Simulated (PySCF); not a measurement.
The multiplicity was assumed; other spin states weren't computed.

Excitations are Tamm–Dancoff values on a coarser integration grid. The basis has no diffuse functions, so Rydberg states are missing or too high.

**C2H6Cr2N4 (charge 0, multiplicity 1)**

Computed with PBE-D3(BJ)/def2-TZVP // r2SCAN-D4/def2-SVP run with PySCF.

```yaml
HOMO: -3.62 eV
dipole_moment: 0.00 D
LUMO: -1.59 eV
HOMO–LUMO gap: 2.03 eV
S1 excitation (TDA): 2.03 eV
S1 oscillator strength: 0.000
T1 excitation (TDA): 1.30 eV
S1–T1 gap (TDA): 0.72 eV
total_energy: -2387.2529 Ha
cost: very roughly 19 core-minutes
```

```xyz
14

Cr     0.0008    -0.0016     0.8147
Cr    -0.0008     0.0016    -0.8147
N      1.9587    -0.0036     1.1321
N      1.9564     0.0011    -1.1359
C      2.6496    -0.0016    -0.0026
H      3.7557    -0.0023    -0.0037
H      2.5340    -0.0057     1.9705
H      2.5301     0.0026    -1.9755
N     -1.9565    -0.0012     1.1359
N     -1.9587     0.0036    -1.1321
C     -2.6497     0.0016     0.0026
H     -3.7557     0.0024     0.0037
H     -2.5301    -0.0026     1.9755
H     -2.5340     0.0057    -1.9705
```
Charge 0, spin multiplicity 1.
